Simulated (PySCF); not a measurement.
Unknown compound

An unknown has the formula C₄H₇FO₃Si. Its calculated NMR data are:

$^{1}$H NMR (400 MHz, computed): δ 10.67 (d, 1H), 6.37 (m, 1H), 4.57 (m, 1H), 4.52 (m, 1H), 4.47 (m, 1H), 4.11 (m, 1H), 3.84 (m, 1H).

$^{13}$C{$^{1}$H} NMR (computed): δ 214.5 (CH), 117.8 (CH), 74.8 (CH), 49.9 (CH2).

A single conformation, relativity neglected, no solvent. Geometry: GFN2-xTB; PBE0/pcSseg-1 with gauge-including orbitals; PySCF 2.14.0 with density-fitted response routines.

Shifts are taken against calculated references (same method and geometry level): $^{1}$H (31.72 ppm), $^{13}$C (186.93 ppm) against TMS.

Question: Choose the structure that fits.
A. O=C[C@@H]1O[C@H](F)OC[SiH2]1
B. C[C@@H](F)[Si@H](C=O)C(=O)O
C. C[C@@H](F)[Si@H](C=O)OC=O

Answer: A. 

The formula gives 2 degrees of unsaturation (1 ring in the answer). 4 carbon signals for 4 carbons: no two carbons are equivalent. Carbon types of the structure: 3 × CH, 1 × CH2, leaving 2 H on heteroatoms. δC 214.5: aldehyde carbonyl carbon; the double bond to the heteroatom, with no lone-pair donor beside it, deshields it most. δC 117.8: sp3 carbon bearing two oxygens; 3 electronegative neighbours deshield it. δC 74.8: sp3 CH bonded to O and Si, α to a carbonyl; pulled downfield by the heteroatom. δC 49.9: sp3 CH2 bonded to O and Si; the inductive effect lowers its shielding. δH 10.67: hydrogen on an aldehyde carbonyl carbon; deshielded by the polar, anisotropic C=O bond.

The others: C[C@@H](F)[Si@H](C=O)OC=O would give 5 signals for carbon-bound and other non-exchanging H, not 7; C[C@@H](F)[Si@H](C=O)C(=O)O would give 4 signals for carbon-bound and other non-exchanging H, not 7.

Splittings by $^{19}$F in the carbon and heteronuclear signals aren't shown, as no couplings were computed. Shifts are as computed. Against solution values, carbons near 30 ppm lie about +3 ppm off and those near 130 ppm about +5 ppm. Of 1309 compounds with measured shifts, 239 miss one by over three times the rms of a fit or turn the order of signals round; such compounds aren't used in these exercises. Multiplicities follow the n + 1 count of equivalent neighbours, as no J values were calculated; m marks all less simple cases, F and P coupling included.

Cost: 3 timed runs behind this (PBE0/pcSseg-1 NMR shielding; inputs of 16 atoms) needed 34 to 63 s of wall time each, on one thread of Arm Neoverse N1 or Arm Neoverse V2. The hosts were shared, so the times are rough.
